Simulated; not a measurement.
Reactions of C$_{2}$H$_{5}$F$_{3}$Ge (`C[CH2][Ge]([F])([F])[F]`).

Isolated molecules relaxed with PBE0-D4/def2-TZVP; ΔE leaves out vibrations. CCSD(T)/CBS adds triple-zeta CCSD(T) − MP2 to the extrapolated MP2 energy (def2 sets, frozen cores). This one scheme is used for every species, atoms too. For atomizations the MP2-based limit and the directly extrapolated one differ by several kJ/mol either way, and by 10 to 25 for some Ge, Se and Sn compounds, so smaller differences from it don't rank the levels. No spin–orbit coupling; open shells (•) take unrestricted orbitals. Spin–orbit coupling would lower the free atoms: a little for C, F; clearly for Ge. Bonds to Ge, Se are less sure, by a few kJ/mol each and by 10 to 20 or more in all where they break to atoms, as the def2 sets lack core-valence functions. Scalar relativity is left out up to krypton. Each species was taken in one conformer, which may not be the lowest.

```tsv
reaction	CCSD(T)/CBS(def2) (eV)
`C[CH2][Ge]([F])([F])[F]` → 2 C• + 3 F• + Ge• + 5 H•	?
`C[CH2][Ge]([F])([F])[F]` + CH₃NH₂ → `C[NH][Ge]([F])([F])[F]` + ethane	-0.16
`C[CH2][Ge]([F])([F])[F]` + `[SeH][SiH]1CO1` → `C[Si]1([SeH])CO1` + `[CH3][Ge]([F])([F])[F]`	-0.65
`C[CH2][Ge]([F])([F])[F]` + `CC(C)C` → `C[C](C)(C)[Ge]([F])([F])[F]` + ethane	-0.02
`C[CH2][Ge]([F])([F])[F]` + `N=C=O` → `O=C=[N][Ge]([F])([F])[F]` + ethane	-0.25
`C[CH2][Ge]([F])([F])[F]` + `OC1=NCN1` → `CN1CN=C1O` + `[CH3][Ge]([F])([F])[F]`	0.11
`C[CH2][Ge]([F])([F])[F]` + H₂ → `[CH3][Ge]([F])([F])[F]` + CH₄	?
```

(1) Fill in the missing values. (Estimate.)

Largest T1 diagnostic: 0.018, for `N=C=O`.

## Answers

(1) Computed: `C[CH2][Ge]([F])([F])[F]` → 2 C• + 3 F• + Ge• + 5 H•: +44.48 eV; `C[CH2][Ge]([F])([F])[F]` + H₂ → `[CH3][Ge]([F])([F])[F]` + CH₄: -0.78 eV.

Wall-clock times of runs on species here (2 to 17 atoms): PBE0-D4/def2-TZVP relaxation (15 runs), 0.15 s to 2.5 min each on 2 to 4 threads, plus one NVIDIA H100 GPU for one of the runs; PBE0-D4/def2-TZVP vibrational analysis (13 runs), 0.15 s to 4.5 min each on 2 to 4 threads. They ran on various AMD EPYC, Arm Neoverse and Intel Xeon processors (where recorded). Some hosts and some GPUs were shared, so the times are rough. The program was a development build.
